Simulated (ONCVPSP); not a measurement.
**Pseudopotential generation for curium (Cm): ONCV, PBE, scalar-relativistic.**

Cm, optimised norm-conserving Vanderbilt (ONCV), made with ONCVPSP 4.0.1 (PBE, scalar-relativistic). Core [Xe] 4f14, reference 5d10 5f7 6s2 6p6 6d1 7s2. Waves: 6s+7s: rc 2.45 bohr, ncon 3, nbas 6, qcut 6.5 1/bohr, 2 projectors; 6p: rc 2.45 bohr, ncon 4, nbas 7, qcut 6.7 1/bohr, 3 projectors, debl 3.5 Ha; 5d+6d: rc 1.45 bohr, ncon 4, nbas 8, qcut 12.9 1/bohr, 2 projectors; 5f: rc 1.45 bohr, ncon 4, nbas 8, qcut 11.9 1/bohr, 1 projector. Local part: polynomial inside 1.35 bohr (lpopt 5, dvloc0 0 Ha). Core correction: Teter function, fcfact 1.75, rcfact 1.25.

All-electron outer shells of the reference configuration (PBE, scalar-relativistic, ld1.x):

```
shell  level (eV)  outermost node (bohr)  outermost maximum (bohr)
   5p     -247.49                   0.38                      0.65
   5d     -121.04                   0.40                      0.73
   6s      -56.05                   0.72                      1.23
   6p      -25.95                   0.82                      1.49
   5f       -6.80                   0.40                      0.91
   7s       -4.53                   1.60                      3.23
   6d       -2.01                   0.98                      2.25
```

Results:

```json
{
 "Cutoffs needed": "55 Ha and 62 Ha (the cutoffs (Ha) at which the residual kinetic energy of the hardest occupied pseudo-wave falls to 1 and 0.1 mHa per electron)",
 "Ghost test": "ghosts flagged at negative energy: s at -53.6 eV; GHOST(+) flagged for p at 213.0 eV; a true bound ghost makes a file unfit for plane-wave use",
 "Configuration tests": "1 of 4 tests not solved or not reliable",
 "rms error of d²Exc/dni dnj": "3.17 mHa without and 2.34 mHa with the model core"
}
```

Generation and tests took about 7.3 s on one core of a shared server CPU.
